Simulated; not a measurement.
HCl₄Si₂, charge +1, triplet, geometry from GFN2-xTB of the parent state (a state made from the parent by changing its charge; the spin is typed, not shown lowest); CAM-B3LYP/6-31G* run with an electronic-structure code.

Input for the program:
Input:
```yaml
crystal:
  periodic: [false, false, false]
  atoms:
    - {symbol: Cl, position_ang: [2.91864049, -1.07438102, -0.35666217]}
    - {symbol: Si, position_ang: [1.63398962, 0.38433247, -0.41856512]}
    - {symbol: Si, position_ang: [-0.72661439, 0.20053712, 0.10363308]}
    - {symbol: Cl, position_ang: [-0.83600653, -0.38331981, 2.01377507]}
    - {symbol: Cl, position_ang: [-1.48067734, -1.15103895, -1.16368360]}
    - {symbol: Cl, position_ang: [-1.47930803, 2.02886454, -0.18581842]}
    - {symbol: H, position_ang: [2.21172068, 1.66970491, -0.82033669]}
basis:
  gaussian:
    orbitals: 6-31G*
hamiltonian:
  xc: cam_b3lyp
total_charge: 1
magnetization: {spin_polarized: true, initial_magnetization: 2}
```

Output, abridged:

```
Functional definition: CAM-B3LYP
1019 factors; integrals over basis functions are off by at most 9.9e-4 eV
307 factors; integrals over basis functions are off by at most 1.4e-5 eV
mean field evaluation 1: about -65852.0223 eV, gradient 1.7e1 eV
mean field evaluation 2: about -65852.3327 eV, gradient 1.6e1 eV
mean field evaluation 4: about -65853.7551 eV, gradient 6.1e-1 eV
mean field evaluation 8: about -65853.8601 eV, gradient 9.8e-2 eV
mean field evaluation 16: about -65853.8604 eV, gradient 1.4e-3 eV
mean field -65853.86037839 eV, -2420.0847315559 hartree, gradient 7.8e-5 eV, S^2 2.006499; 2 other end points of the search recorded, 0 dependent functions left out
reference -65853.86051220 eV, -2420.0847364735 hartree; 49, 47 occupied and 67, 69 virtual orbitals, 1019 factors
Total energy: -65853.86051220 eV, -2420.0847364735 hartree
```
